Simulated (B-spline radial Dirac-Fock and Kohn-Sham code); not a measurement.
# Ac: input and output of one calculation

ΔSCF core binding energies without Breit or QED terms, calculated with an atomic code on a B-spline grid. Keys: rel is the Hamiltonian (dirac, or spin-free x2c and nr, where L3 and M5 stand for the whole 2p and 3d shells), method is hf or an exchange,correlation pair (spin-unpolarised, also for the hole states), nuc the nuclear model, radius_factor scales its radius, rmax is the box in bohr, h the logarithmic mesh step, order the B-spline order, points the quadrature points per cell, c_factor scales the speed of light, and damp, ndamp, maxit and tol steer the iteration. The run stops when the commutator error falls below 10·tol·max(1, Z/10), or the numerical noise floor, and the energy has settled to about 1e-8 Ha; the virial ratio is −V/T.

Input (task.json):

```json
{"items": [{"Z": 89, "q": 0, "cfg": [[1, 0, 2], [2, 0, 2], [2, 1, 6], [3, 0, 2], [3, 1, 6], [3, 2, 10], [4, 0, 2], [4, 1, 6], [4, 2, 10], [4, 3, 14], [5, 0, 2], [5, 1, 6], [5, 2, 10], [6, 0, 2], [6, 1, 6], [6, 2, 1], [7, 0, 2]], "A": 227, "rrms": 5.6697, "do": "settings", "holes": ["K", "L3", "M5"],
  "settings": [{"rel": "dirac", "method": "hf", "nuc": "fermi", "radius_factor": 1.0, "rmax": 25.0, "h": 0.3, "order": 8, "points": 10, "c_factor": 1.0, "maxit": 60, "damp": 0.5, "ndamp": 3, "tol": 1e-08}]}]}
```

Command: `python xray2_run.py task.json out`

Ground-state iterations:

```
iter   energy (Ha)        error
   1   -25760.45317027  3.10e+00
   2   -25762.09081963  1.44e-01
   3   -25762.23337756  5.14e-02
   4   -25762.24893151  2.24e-02
   5   -25762.25138013  4.58e-03
   6   -25762.25165175  9.46e-04
   7   -25762.25167031  2.82e-04
   8   -25762.25167378  6.16e-05
   9   -25762.25167399  1.87e-05
  10   -25762.25167402  5.26e-06
  11   -25762.25167403  4.60e-07
```

The ground state converged in 11 iterations, with total energy -25762.25167 Ha, virial ratio 1.83176 and highest orbital energy -4.69 eV. ΔSCF binding energies: K (1s) 107414.1 eV, L3 (2p3/2) 15929.2 eV, M5 (3d5/2) 3233.0 eV.
